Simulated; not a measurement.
Reactions of CH6FGaOSi, SMILES `[OH][Ga]([F])[CH2][SiH3]`.

Calculated with an electronic-structure code (gas phase, PBE0-D4/def2-TZVP geometries, no zero-point term in ΔE). CCSD(T)/CBS is the MP2 limit (def2-TZVPP, def2-QZVPP) plus CCSD(T) − MP2 in def2-TZVPP, frozen cores. This one scheme is used for every species. Functionals use def2-TZVPP. For Ga outer-core shells are correlated without core-valence functions, which leaves a few kJ/mol of doubt a bond. Scalar relativity is left out up to krypton. One conformer a species, not always the lowest.

```
                                                                                         reaction  ωB97X-V (kJ/mol)  CCSD(T)/CBS(def2) (kJ/mol)
        `[OH][Ga]([F])[CH2][SiH3]` + `[SiH3]C(Cl)Cl` → `[OH][Ga]([F])[Cl]` + `[SiH3]CC([SiH3])Cl`              -130                        -123
            `[OH][Ga]([F])[CH2][SiH3]` + `C[SiH](F)F` → `F[SiH](F)[SiH3]` + `C[CH2][Ga]([OH])[F]`                82                          87
`[OH][Ga]([F])[CH2][SiH3]` + `F[SiH](Cl)O[SiH3]` → `[OH][Ga]([F])[O][SiH3]` + `F[SiH](Cl)C[SiH3]`                58                          66
                  `[OH][Ga]([F])[CH2][SiH3]` + `CNC(O)S` → `CNC([SiH3])S` + `O[CH2][Ga]([OH])[F]`                78                          80
                      `[OH][Ga]([F])[CH2][SiH3]` + silanol → `[OH][Ga]([F])[O][SiH3]` + `C[SiH3]`               -62                         -55
                               `[OH][Ga]([F])[CH2][SiH3]` + `FCS` → `FCSC[SiH3]` + `[OH][GaH][F]`                49                          57
      `[OH][Ga]([F])[CH2][SiH3]` + `[OH][GaH][SH]` → `[OH][Ga]([OH])[F]` + `[SiH3][CH2][GaH][SH]`                15                          14
      `[OH][Ga]([F])[CH2][SiH3]` + `CN(C)[SiH](N)F` → `C[N](C)[Ga]([OH])[F]` + `N[SiH](F)C[SiH3]`                26                          29
                                   `[OH][Ga]([F])[CH2][SiH3]` + H–F → `FC[SiH3]` + `[OH][GaH][F]`               107                         131
            `[OH][Ga]([F])[CH2][SiH3]` + `B[SiH2]COC` → `C[O][Ga]([OH])[CH2][SiH3]` + `B[SiH2]CF`                51                          49
```

Largest T1 diagnostic: 0.015, for `[OH][GaH][F]`.

Wall-clock times of runs on species here (2 to 15 atoms): CCSD(T)/def2-QZVPP single point, 0.75 s on 2 threads; wB97X-V/def2-TZVPP single point (29 runs), 0.4 to 14 s each on 2 to 4 threads, plus one NVIDIA H100 GPU for 4 of the runs; PBE0-D4/def2-TZVP relaxation (29 runs), 0.76 s to 3 min each on 2 to 4 threads, plus one NVIDIA H100 GPU for 4 of the runs; PBE0-D4/def2-TZVP vibrational analysis (18 runs), 1.2 s to 2.9 min each on 2 to 4 threads, plus one NVIDIA H100 GPU for one of the runs. They ran on various AMD EPYC, Arm Neoverse and Intel Xeon processors (where recorded). Some hosts and some GPUs were shared with other jobs. The program was a development build.
